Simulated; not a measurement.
Results of a calculation; reference values are marked as such.
All-electron atom: Mt I in [Rn] 5f12 6d9 7s2 (a chosen configuration; the ground configuration is not known). Level of theory: scalar-relativistic Kohn-Sham, r2SCAN, spin-polarised, spherical densities, finite nucleus; open shells are filled with parallel spins first (spin-orbit coupling, left out, can overturn this in heavy ions); meta-GGA in the generalised Kohn-Sham scheme; Fermi nuclear charge, rms radius 6.02 fm (estimated from 0.836 A^(1/3) + 0.57 fm) (a radial shooting solver on a logarithmic mesh with Libxc functionals).

Normalised radial functions P(r) = r R(r), r in bohr:

```
   r/bohr * 6p up, o 7s up, + 6d up (the largest magnitude, 1.09, reaches the edge; | marks zero, & curves that meet)
 0.001371                             &o
 0.001609                             &o
 0.001873                             & o
 0.002198                             & o
 0.002559                             +*o
 0.003003                             +*o
 0.003496                             +*o
 0.004102                             +*o
 0.004776                             +*o
 0.005604                             +o*
 0.006524                             +o*
 0.007656                             +o*
 0.008913                             +o *
  0.01046                             &  *
  0.01218                             &   *
  0.01429                            o+    *
  0.01664                            o|+   *
  0.01952                           o |+    *
  0.02273                           o |+    *
  0.02667                           o | +  *
  0.03105                           o | +  *
  0.03644                           o |  &
  0.04242                            o| * +
  0.04978                            *o   +
  0.05795                          *  | o  +
    0.068                       *     |  o +
  0.07917                      *      |  o +
   0.0929                      *      |  o+
   0.1082                        *    | &
   0.1269                           *&|
   0.1478                          &  |  *
   0.1734                       + o   |       *
   0.2019                      +  o   |         *
   0.2369                       +   o |        *
   0.2758                         +   |o  *
   0.3236                         *   |+  o
   0.3767                  *          |     &
   0.4421              *              |    o   +
   0.5147                *            |o        +
    0.604                         &   |       +
   0.7031                     o       | +    *
   0.8251                    o   +    |                 *
   0.9606                 +    o      |                        *
    1.127            +               o|                          *
    1.312         +                   |    o                   *
     1.54        +                    |           o      *
    1.793          +                  |            *  o
    2.104             +               |       *         o
    2.449                +            |   *            o
    2.874                    +        | *            o
    3.346                       +     |*          o
    3.927                         +   *       o
    4.571                           + *    o
    5.364                            +*  o
    6.245                            +* o
    7.329                             &o
    8.532                             &
```

6p up: eigenvalue -57.695 eV, 4 radial nodes at r = 0.0471, 0.133, 0.299, 0.644 bohr, <r> = 1.23 bohr, 90 % of the charge inside 1.75 bohr. 7s up: eigenvalue -8.955 eV, 6 radial nodes at r = 0.0108, 0.0470, 0.122, 0.264, 0.538, 1.16 bohr, <r> = 2.57 bohr, 90 % of the charge inside 3.76 bohr. 6d up: eigenvalue -8.308 eV, 3 radial nodes at r = 0.123, 0.314, 0.743 bohr, <r> = 1.82 bohr, 90 % of the charge inside 2.78 bohr.

The run behind this took 0.41 s of wall time on one thread (processor not recorded).
